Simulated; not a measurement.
`[SiH3][O][AlH][SiH3]` + `[OH][Zn][O][SiH3]` → `[SiH3][O][Zn][O][SiH3]` + `[OH][AlH][SiH3]`  (ligand exchange at the Si–O bond)

Gas-phase electronic energies from the program, PBE0-D4/def2-TZVP geometries. CBS: MP2 limit from def2 TZ/QZ plus the TZ coupled-cluster correction, frozen cores. Functionals use def2-TZVPP. B3LYP here is the variant with VWN-RPA as its local correlation; programs differ in this. Scalar relativity is left out up to krypton. One conformer a species, not always the lowest.

Question: Is it downhill or uphill in electronic energy at CCSD(T)/CBS, and by how much? (Best estimate.)

Answer: The calculation gave: Nearly level: ΔE = +0.9 kJ/mol.

Question: What do these levels give: PBE0-D4, B3LYP-D4, B2PLYP, PBE0, B3LYP, HF/def2-TZVPP? (An estimate is asked.)

Answer: the program gave: PBE0-D4 2.7, B3LYP-D4 4.3, B2PLYP 1.9, PBE0 1.8, B3LYP 3.0, HF/def2-TZVPP -2.0 kJ/mol.

Largest T1 diagnostic among the species: 0.016.

Wall-clock times of runs on species here: PBE0-D4/def2-TZVP vibrational analysis (3 runs), 68 s to 2.7 min each. They ran on 2 to 4 threads of various AMD EPYC and Arm Neoverse processors, plus one NVIDIA H100 GPU for one of the runs. Shared hosts and GPUs; development build.
